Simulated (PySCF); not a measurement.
Species: C4H10Te.
Bonds: C1–C2, C2–Te3, Te3–C4, C4–C5. Hydrogens: H6, H7, H8 on C1; H9, H10 on C2; H11, H12 on C4; H13, H14, H15 on C5.

Theory: PBE0-D3(BJ)/def2-SVP geometry optimisation, gas phase, def2 core potentials past Kr (PySCF).

Task: How far are the bound atoms from Te3?

Result: 2 atoms: C2 2.168 Å, C4 2.169 Å. The nearest atom not counted as bound is H10, at 2.66 Å (others tie with it).

Task: What is the shape at Te3?

Result: Bent: angle 94.9°.

Task: What are the other bond lengths?

Result: C1–C2, C4–C5 1.514 Å; C1–H6 and 5 like bonds 1.102 Å; C2–H9 and 3 like bonds 1.100 Å.

Task: Give some angles away from the centre.

Result: C1–C2–Te3 114.5°, Te3–C4–C5 114.4°.

Task: What are the rotational constants (commonest isotopes, rigid rotor)?

Result: A = 2543, B = 2391, C = 1415 MHz: an asymmetric top.

Charge 0, singlet. Stationary, but not proved a minimum.

Conformer computed: `[CH3:1][CH2:2][Te:3][CH2:4][CH3:5]`: C1–C2–Te3–C4 -60°, C2–Te3–C4–C5 -61°.

One conformer stands for the species.

Timing: the PBE0-D3(BJ)/def2-SVP geometry optimisation behind this (15 atoms in its input) took 69 s on one thread of AMD EPYC 7R43, with a peak memory of 0.59 GiB. The host was shared with other jobs.
